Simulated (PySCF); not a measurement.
## [Ra(OH)3(NH3)]− at several levels of theory

Computed with PySCF 2.14.0 (density fitting, no spin-orbit coupling) at the geometry relaxed with PBE0:

```xyz
11
[Ra(OH)3(NH3)]− (singlet)
Ra    0.3114   -0.3626    0.4048
O     1.4022    1.6282    1.4451
H     1.8348    2.4059    1.8047
O    -1.7718   -1.2978    1.4242
H    -2.5615   -1.6380    1.8520
O     1.3570   -1.4557   -1.5853
H     1.7529   -1.8464   -2.3676
N    -1.3719    1.3811   -1.3614
H    -1.9373    2.0127   -0.7974
H    -0.8241    1.9449   -2.0080
H    -2.0054    0.8033   -1.9102
```

| level | basis | state | HOMO (eV) | gap (eV) | charge on Ra1 (e) | dipole about the centre of mass (D) | largest force component (eV/Å) |
| --- | --- | --- | --- | --- | --- | --- | --- |
| PBE0 | Ra CRENBL with ECP78, O def2-SVP, H def2-SVP, N def2-SVP | singlet | -1.26 | 3.99 | 0.61 | 3.62 | 0.02 |
| BLYP | the same | singlet | 0.24 | 1.94 | 0.30 | 3.52 | 0.62 |

Charges are Mulliken's, which hang on the basis. The relaxation used the grid (50, 194), these runs (75, 302) or, all-electron (x2c bases, spin-free X2C Hamiltonian), (99, 590).

Problem. What does HF with Ra CRENBL with ECP78, O def2-SVP, H def2-SVP, N def2-SVP give here?

Solution. state singlet, HOMO (eV) -5.32, gap (eV) 9.19, charge on Ra1 (e) 1.08, dipole about the centre of mass (D) 3.63, largest force component (eV/Å) 1.12. Time: 5.4 s on 2 threads of Intel(R) Xeon(R) Platinum 8259CL CPU @ 2.50GHz (Skylake/Cascade Lake), with other jobs on the host, from an already converged density.

In the first row's basis the gap widens with exact exchange: 1.9 eV for BLYP (none); 4.0 eV for PBE0 (a fixed share); 9.2 eV for Hartree–Fock (rising or full at long range).

No frequency check is given that shows the relaxed geometry to be a minimum.

The highest filled level of some runs lies above zero, as often for anions with such functionals and bases.
